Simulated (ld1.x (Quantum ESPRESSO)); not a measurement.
## Ca: ultrasoft pseudisation with PBEsol, scalar-relativistic reference atom.

Ca, ultrasoft, made with ld1.x (Quantum ESPRESSO) 7.5 (PBEsol, scalar-relativistic). Core [Ar], reference 3d0 4s2 4p0. Waves: 4s (bound): rcut 2.60, rcutus 2.95 bohr; 4s channel at 4.95 Ry: rcut 2.60, rcutus 2.95 bohr; 4p (bound, empty): rcut 2.95, rcutus 3.50 bohr; 4p channel at 2.55 Ry: rcut 2.95, rcutus 3.50 bohr; 3d (bound, empty): rcut 2.60, rcutus 2.90 bohr; 3d channel at 1.45 Ry: rcut 2.60, rcutus 2.90 bohr. Local part: all-electron potential smoothed inside 2.60 bohr (lloc = -2). Core correction: a·sin(br)/r model core inside 1.75 bohr. Augmentation charge: PSQ, radius 2.10 bohr.

All-electron outer shells of the reference configuration (PBEsol, scalar-relativistic, ld1.x):

```
shell  level (eV)  outermost node (bohr)  outermost maximum (bohr)
   3s      -46.96                   0.45                      0.99
   3p      -27.95                   0.42                      1.04
   4s       -3.76                   1.43                      3.38
   3d       -1.96                      –                      1.27
   4p       -1.39                   1.63                      4.39
```

Q: Does this generation succeed?

A: No. ld1.x (Quantum ESPRESSO) 7.5 stopped with "run_pseudo: Errors in PS-KS equation": the pseudo-atom solver did not find the valence states with the expected number of nodes, which is the usual sign of a ghost state. Before that it printed "Warning: n=1, l=0 expected 0 nodes, found 1".

Run time: the run behind this lasted 1.2 s of wall time on one thread (processor not recorded).
